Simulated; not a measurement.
Consider the cleavage of the Si–Al bond: `C[Si](C)(C)[Al]([F])[F]` + `[Li][OH]` → `[Li][O][Si](C)(C)C` + `[F][AlH][F]`.

Computed with an electronic-structure code on PBE0-D4/def2-TZVP structures; ΔE is electronic, products minus reactants. CCSD(T)/CBS adds triple-zeta CCSD(T) − MP2 to the extrapolated MP2 energy (def2 sets, frozen cores). This one scheme is used for every species. DFT in def2-TZVPP. HSE06 is defined as in plane-wave codes. For Li outer-core shells are correlated without core-valence functions, which leaves a few kJ/mol of doubt a bond. One conformer a species, not always the lowest.

| level | ΔE (kcal/mol) | difference from CCSD(T)/CBS |
| --- | --- | --- |
| r2SCAN-D4 | -32.3 | 0.7 |
| B97M-V | -35.6 | -2.6 |
| PBE0-D4 | -28.3 | 4.7 |
| r2SCANh-D4 | -32.6 | 0.4 |
| r2SCAN0-D4 | -33.0 | 0.0 |
| PBE | -25.9 | 7.1 |
| revPBE | -25.5 | 7.5 |
| r2SCANh | -32.7 | 0.3 |
| HSE06 | -28.5 | 4.5 |
| BHLYP | -35.0 | -2.0 |
| MP2/def2-TZVPP | -35.0 | -2.0 |
| SCS-MP2/def2-TZVPP | -35.7 | -2.7 |
| CCSD(T)/def2-TZVPP | -34.0 | -1.0 |
| HF/def2-QZVPP | -39.6 | -6.6 |
| SCS-MP2/def2-QZVPP | -35.3 | -2.3 |
| HF/CBS(def2) | -39.7 | -6.7 |
| CCSD(T)/CBS | -33.0 | 0 |

Largest T1 diagnostic among the species: 0.013.

From r2SCAN to r2SCAN0 (25 % exact exchange), in def2-TZVPP and without D4, ΔE moves by −0.8 kcal/mol. Leaving LDA and LC-ωPBE aside and taking each functional with its dispersion term where it has one, the values, not all of them listed here, spread over 9.9 kcal/mol, from B97M-V to PBE-D4. LDA lies −1.7 kcal/mol from PBE without D4. At CCSD(T), def2-SVP lies −0.8 kcal/mol from the extrapolated value and def2-TZVPP −1.0 kcal/mol.

CCSD(T)/CBS has its own doubt, a few kJ/mol and more with outer-core shells, so smaller differences from it don't rank the levels.

Wall-clock times of runs on species here (3 to 16 atoms): PBE-D4/def2-TZVPP single point (4 runs), 0.71 to 8 s each on 2 threads, plus one NVIDIA H100 GPU for 2 of the runs; PBE0-D4/def2-TZVP vibrational analysis (4 runs), 5.5 s to 3.7 min each on 2 threads, plus one NVIDIA H100 GPU for 2 of the runs. The processor was AMD EPYC 7R13 (where recorded). Some hosts and some GPUs were shared, and the program was a development build.
